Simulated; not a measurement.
Coupled-cluster diagnostics for (H2In-mu-OEt)2 (C₄H₁₄In₂O₂).

Geometry of the singlet (PBE-D4/def2-SVP):

Cartesian coordinates in Å:
```
In -1.192 0.858 1.027
H -1.440 2.553 1.231
H -1.882 -0.600 1.674
O 0.993 0.555 1.003
C 1.595 -0.357 1.918
C 3.113 -0.263 1.866
In 1.335 0.306 -1.162
H 1.942 1.809 -1.753
H 1.666 -1.377 -1.431
O -0.861 0.513 -1.125
C -1.686 -0.405 -1.833
C -3.138 0.054 -1.837
H 1.245 -0.116 2.949
H 1.272 -1.407 1.713
H 3.496 -0.540 0.859
H 3.581 -0.952 2.597
H 3.450 0.768 2.090
H -1.322 -0.482 -2.885
H -1.615 -1.433 -1.399
H -3.777 -0.646 -2.413
H -3.545 0.099 -0.803
H -3.230 1.063 -2.286
```

In the def2 sets In takes a core potential; there is no spin–orbit coupling. Correlated methods freeze 14 core orbitals; core or outer-core shells of In are correlated, in sets that lack core-valence functions.

(1) Estimate the CCSD(T) correlation energy, the shares of MP2 and (T), T1 and the reference's ⟨S²⟩ for: charge 0, singlet, own geometry in def2-TZVP; and the rough time on 2 threads of AMD EPYC 7R13 on a shared host and a share (18 GiB) of an NVIDIA H100 80GB HBM3.

Answers

(1) 
```csv
state,basis,correlation (eV),MP2 share (%),(T) share (%),T1,⟨S²⟩ (pure),wall time
"charge 0, singlet, own geometry",def2-TZVP,-50.963,93.3,3.5,0.015,0.00 (0.00),50 s
```
Customary marks for T1 are 0.02 (closed shells), 0.045 (open shells) and about 0.05 (3d metals). T1 stays under 0.02 throughout.
